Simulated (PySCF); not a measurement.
# Computed vibrations of Gd(CN)3

Gd(CN)3 (singlet in the valence; each metal's 4f electrons, 7 of them, lie in its core potential, out of spins and levels). PySCF 2.14.0, RKS PBE0, Gd lcecp-1-SVP with ECP53, C def2-SVP, N def2-SVP; non-relativistic Hamiltonian with scalar-relativistic core potentials where named; density fitting; no spin-orbit coupling. Central differences of gradients.

```xyz
7

Gd    0.0000    0.0000    0.0000
C     2.3711    0.0000    0.0000
N     3.5378    0.0000    0.0000
C    -1.1856    2.0535    0.0000
N    -1.7689    3.0638    0.0000
C    -1.1856   -2.0535    0.0000
N    -1.7689   -3.0638    0.0000
```

Run from Python with OMP_NUM_THREADS=2. Where DIIS fails, smearing, a level shift and second-order steps follow.
It took 59 s on 2 threads of AMD EPYC 7R43 64-Core Processor (Zen 3), with other jobs on the host.

Problem. What are the harmonic wavenumbers and infrared intensities?

Solution. Modes are labelled in D3h; negative numbers are unstable modes, those under 60 cm⁻¹ near the noise; a finer grid moves soft modes by up to 10 cm⁻¹.
```
cm⁻¹  km/mol  symmetry
 -20       –      a2''
  48     9.2        e'
  48     9.2        e'
 108     8.6      a2''
 126     0.0       e''
 126     0.0       e''
 141     0.0       a2'
 217     0.1        e'
 217     0.1        e'
 344     0.0       a1'
 368   139.7        e'
 368   139.7        e'
2281   131.3        e'
2281   131.3        e'
2284     0.0       a1'
```

Problem. Is this a minimum?

Solution. Yes, within the noise of the softest modes. 

An lcecp potential fixes the number of 4f electrons, so in runs with it no electron can move into or out of that shell.
